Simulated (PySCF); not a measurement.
Run record: geometry optimisation, `Fc1ccccc1Cl`.

Computed with PBE0-D3(BJ)/def2-SVP geometry optimisation, gas phase (PySCF 2.14.0). Start geometry: MMFF94s. A driver script takes a list of jobs; this job's settings line and coordinates (Å) are shown.

Command:
```bash
OMP_NUM_THREADS=1 python probes_run.py task.json out
```

Input:
```
{"job": {"xc": "PBE0", "basis": "def2-SVP", "d3": "d3bj", "grid": 1, "kind": "geom"}, "charge": 0, "multiplicity": 1}
F      1.519690     2.212275     0.048081
C      0.751816     1.112668     0.023944
C     -0.632341     1.264985    -0.000793
C     -1.451773     0.136016    -0.026154
C     -0.882411    -1.139283    -0.026635
C      0.507068    -1.287604    -0.001764
C      1.325326    -0.157385     0.023581
Cl     3.035669    -0.350696     0.054089
H     -1.061523     2.262206    -0.000111
H     -2.533333     0.249361    -0.045534
H     -1.521541    -2.019391    -0.046408
H      0.943353    -2.283152    -0.002295
```

Output:
```
step   0  E = -790.18819411  max force = 0.014238
step   1  E = -790.18462265  max force = 0.013095
step   2  E = -790.18787902  max force = 0.006754
step   3  E = -790.18727160  max force = 0.013076
step   4  E = -790.18888269  max force = 0.002246
step   5  E = -790.18883505  max force = 0.002491
step   6  E = -790.18892226  max force = 0.000383
step   7  E = -790.18891822  max force = 0.001070
step   8  E = -790.18892539  max force = 0.000158
optimisation converged
```

Energies in Eh; «max force» is the largest Cartesian gradient component in Eh/bohr.

Problem. How much energy does the optimisation release, in kcal/mol?

Solution. E(step 0) − E(last step) = 0.000731 Eh, which is 0.5 kcal/mol.

Problem. At which steps does the energy rise by more than 1e-5 Eh?

Solution. At steps 1 (+3.57 mEh), 3 (+0.61 mEh) and 5 (+0.05 mEh).

Main results: final energy -790.18893 Eh after 8 steps; dipole 2.30 D.

Problem. Where do the atoms end?

Solution. 0.016 Å rms from the input after alignment:
```
atom  x, y, z in Å
F1     1.1617    1.0260    2.1627
C2     0.5636    0.5299    1.0895
C3    -0.6656    1.0376    0.6901
C4    -1.2916    0.5174   -0.4406
C5    -0.6855   -0.5075   -1.1656
C6     0.5467   -1.0161   -0.7611
C7     1.1763   -0.4994    0.3700
Cl8    2.6999   -1.1093    0.8963
H9    -1.1128    1.8402    1.2797
H10   -2.2578    0.9175   -0.7543
H11   -1.1721   -0.9175   -2.0528
H12    1.0371   -1.8190   -1.3139
```

Problem. How long does this job take on Intel Xeon at 2.30 GHz, one thread, shared host with 24 logical CPUs at a one-minute load of 17? And the peak memory of the process?

Solution. About 66 s, with 0.61 GiB resident at the peak, the Python interpreter and its libraries included.
Labels such as C1 count atoms from 1, the log's own numbers from 0.
